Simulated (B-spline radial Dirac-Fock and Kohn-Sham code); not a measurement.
**No⁺: N4-O23O23 lines in intermediate coupling**

System: the No⁺ ion, configuration 1s2 2s2 2p6 3s2 3p6 3d10 4s2 4p6 4d10 4f14 5s2 5p6 5d10 5f14 6s2 6p6 7s1.

Input of the calculation (task.json; shells as n, l, electrons):

```json
{"items": [{
  "Z": 102,
  "q": 1,
  "cfg": [[1, 0, 2], [2, 0, 2], [2, 1, 6], [3, 0, 2], [3, 1, 6], [3, 2, 10], [4, 0, 2], [4, 1, 6], [4, 2, 10], [4, 3, 14], [5, 0, 2], [5, 1, 6], [5, 2, 10], [5, 3, 14], [6, 0, 2], [6, 1, 6], [7, 0, 1]],
  "A": 259,
  "rrms": 5.8989,
  "do": ["binding", "quiet", "double"]
}]}
```

Launch: `python xray_run.py task.json out`

The computed values come from an atomic code on a B-spline grid: Dirac-Fock ΔSCF + Breit + QED. The two-hole levels come from diagonalising the Coulomb interaction among the jj configurations; intensities are independent-particle Coulomb rates. Kinetic energies are from the vacuum level. The model has no electron correlation. Open outer shells are spectators and are not coupled to the holes.

| kinetic energy (eV) | J | leading jj holes (weight) | leading LS term (weight) | intensity (%) |
| --- | --- | --- | --- | --- |
| 302.2 | 0 | O2O2 (1.00) | ³P0 (0.64) | 24.0 |
| 413.0 | 2 | O2O3 (1.00) | ¹D2 (0.69) | 57.4 |
| 416.2 | 1 | O2O3 (1.00) | ³P1 (1.00) | 2.1 |
| 517.8 | 0 | O3O3 (1.00) | ¹S0 (0.64) | 1.6 |
| 524.2 | 2 | O3O3 (1.00) | ³P2 (0.69) | 15.0 |

The strongest line, by its leading LS label ¹D2, lies at 413.0 eV. The mean weight of the leading component is 1.00 in jj and 0.73 in LS coupling, so jj labels describe these levels better.
